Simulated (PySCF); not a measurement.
(Me)2Hf(OSiH2)2O, C2H10HfO3Si2 (singlet state).
Structure used (PBE0-D3(BJ)/def2-SVP), in Å, numbered top down from 1:
```
atom  x, y, z in Å
Hf1   -0.1593    0.7395    0.0083
C2    -0.3646    2.0024   -1.8116
C3    -0.4965    2.0014    1.8077
O4     1.5648   -0.1795    0.0648
Si5    1.9744   -1.7942    0.0605
O6     0.5670   -2.6781    0.0170
Si7   -1.0784   -2.4441   -0.0375
O8    -1.3598   -0.8019   -0.0285
H9    -1.4143    2.3042   -1.9850
H10    0.2217    2.9346   -1.6976
H11   -0.0121    1.5136   -2.7371
H12    0.3323    2.7193    1.9547
H13   -0.5999    1.4333    2.7489
H14   -1.4200    2.6005    1.6898
H15    2.7797   -2.1038   -1.1508
H16    2.7169   -2.1272    1.3049
H17   -1.6966   -3.0670    1.1626
H18   -1.6116   -3.0359   -1.2932
```

The closed-shell ground state was solved at several levels (PySCF, density fitting, gas phase). Atoms past krypton carry effective core potentials; spin–orbit coupling is left out.

```
                         level  basis functions  total energy (Eh)  HOMO (eV)  LUMO (eV)  gap (eV)  dipole (D)
KT2/pcSseg-1 (def2-TZVP on Hf)              223          -945.0702      -6.24      -1.63      4.61        0.25
                PBE0/def2-SVPD              272          -934.2162      -7.48      -0.57      6.91        0.46
```

Q: Estimate the row for PBE0/pcSseg-1 (def2-TZVP on Hf), a basis of 223 functions; the other rows only guide the guess.

A: Total energy -934.5744 Eh, HOMO -7.49 eV, LUMO -0.53 eV, gap 6.96 eV, dipole 0.39 D.

Q: Over all these levels, which gives the widest orbital gap and which the narrowest?

A: PBE0/pcSseg-1 (def2-TZVP on Hf) (global hybrid, 25 % exact exchange) has the widest, 6.96 eV, and KT2/pcSseg-1 (def2-TZVP on Hf) (GGA) the narrowest, 4.61 eV. The two share the basis. From the narrowest to the widest the HOMO moves by -1.25 eV and the LUMO by +1.10 eV.

Q: How far do the dipole and the HOMO energy spread over the levels?

A: The dipole runs from 0.25 to 0.46 D (mean 0.37 D) and the HOMO from -7.49 to -6.24 eV.

Wall time of the runs with 18 atoms in the input: KT2/pcSseg-1 Hf:def2-TZVP NMR shielding, 2.9 min; PBE0/pcSseg-1 Hf:def2-TZVP NMR shielding, 3.2 min; TDDFT PBE0/def2-SVPD, 4.2 min. They ran on one thread of Intel Xeon at 2.5 GHz. This isn't a like-for-like benchmark. The hosts were shared with other jobs, which can slow a run.
